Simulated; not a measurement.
Initial-state core-level shifts of the californium ion Cf+ when its valence configuration changes from [Rn] 5f10 7s1. All-electron calculation, Dirac Kohn-Sham, PBE, spin-unpolarised, spherical densities, finite nucleus; open shells fill j = l - 1/2 first; Fermi nuclear charge, rms radius 5.84 fm (estimated from 0.836 A^(1/3) + 0.57 fm). Program: a radial shooting solver on a logarithmic mesh with Libxc functionals. Shifts are changes of the shell-averaged eigenvalues in eV (positive: less bound); the change of the density at the nucleus, which sets a Mossbauer isomer shift, is in e/bohr^3, on a base of 1.028e+07.

[
 {"valence": "5f10 7p1", "3p": "-1.104", "3d": "-1.105", "4p": "-1.108", "5s": "-1.110", "density at nucleus": "-248"},
 {"valence": "5f9.5 7s1 7p0.5", "3p": "-3.780", "3d": "-3.776", "4p": "-3.775", "5s": "-3.767", "density at nucleus": "+114"},
 {"valence": "5f11", "3p": "+5.420", "3d": "+5.414", "4p": "+5.429", "5s": "+5.449", "density at nucleus": "-382"},
 {"valence": "5f10 6d1", "3p": "+1.074", "3d": "+1.079", "4p": "+1.077", "5s": "+1.089", "density at nucleus": "-275"},
 {"valence": "5f10 7s0.5 7p0.5", "3p": "-0.557", "3d": "-0.557", "4p": "-0.559", "5s": "-0.560", "density at nucleus": "-122"},
 {"valence": "5f9 7s2", "3p": "-6.711", "3d": "-6.704", "4p": "-6.690", "5s": "-6.656", "density at nucleus": "+520"},
 {"valence": "5f10.5 7s0.5", "3p": "+2.911", "3d": "+2.907", "4p": "+2.912", "5s": "+2.917", "density at nucleus": "-208"},
 {"valence": "5f8 7s0.5 7p2.5", "3p": "-17.232", "3d": "-17.218", "4p": "-17.156", "5s": "-17.012", "density at nucleus": "+360"},
 {"valence": "5f9 7s1.5 7p0.5", "3p": "-7.257", "3d": "-7.250", "4p": "-7.237", "5s": "-7.203", "density at nucleus": "+384"}
]

Run times: 10 timed runs behind this took 0.18 to 0.21 s of wall time each (median 0.21 s), on one thread (processor not recorded).
